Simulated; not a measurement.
Species: C₂H₇B, SMILES `C(B)C` with one electron removed (charge 1, multiplicity 2), formula C2H7B.

**Question.** How many basis functions does frozen-core CCSD(T)/cc-pVTZ // M06-2X/def2-TZVP run with an electronic-structure code use, how many core orbitals are frozen, and how many electrons are correlated?

**Answer.** 188 basis functions and 3 frozen orbitals, which leaves 17 correlated electrons. Core time is of the order of minutes.
